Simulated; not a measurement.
All-electron atom: Eu2+ in [Kr] 4d10 4f7 5p6 5f2 (not the ground configuration).

All-electron calculation, scalar-relativistic Kohn-Sham, PBE, spin-unpolarised, spherical densities, finite nucleus; Fermi nuclear charge, rms radius 5.1115 fm. Program: a radial shooting solver on a logarithmic mesh with Libxc functionals.

Energy parts (hartree):
| part | energy |
|---|---|
| total | -10838.2282 |
| kinetic | 11609.5290 |
| electron-nucleus | -26349.8383 |
| Hartree | 4142.9688 |
| exchange-correlation | -240.8877 |

Orbitals (lengths in bohr, moments of r in powers of bohr; r(max) is where P^2 peaks; r(90%) holds 90 % of the orbital's charge):
orbital  occ.  eigenvalue (hartree)  r(90%)   <1/r>      <r>   r(max)
1s          2             -1778.502  0.0403   70.22  0.02232  0.01420
2s          2             -293.0317   0.147   16.27  0.09511  0.08055
2p          6             -261.2319   0.137   15.23  0.08389  0.06513
3s          2             -65.35739   0.366   5.964   0.2495   0.2288
3p          6             -55.45812   0.371   5.615   0.2480   0.2244
3d         10             -42.22115   0.352   5.329   0.2259   0.1838
4s          2             -13.88911   0.814   2.504   0.5664   0.5275
4p          6             -10.63555   0.872   2.303   0.5998   0.5507
4d         10              -6.09958   0.983   2.023   0.6543   0.5736
4f          7              -1.21803    1.51   1.469   0.8851   0.5920
5s          0              -2.71851    1.92  0.9877    1.341    1.220
5p          6              -1.89934    2.21  0.8522    1.531    1.369
5d          0              -0.88586    3.10  0.6165    2.081    1.764
5f          2              -0.27188    7.05  0.2602    4.777    4.279

The highest occupied level is 5f at -7.398 eV. The configuration is held as typed, so some empty levels lie below it. The density falls to 0.001 e/bohr^3 at r = 5.50 bohr.

Timing: the calculation behind this took 0.19 s of wall time on one thread (processor not recorded).
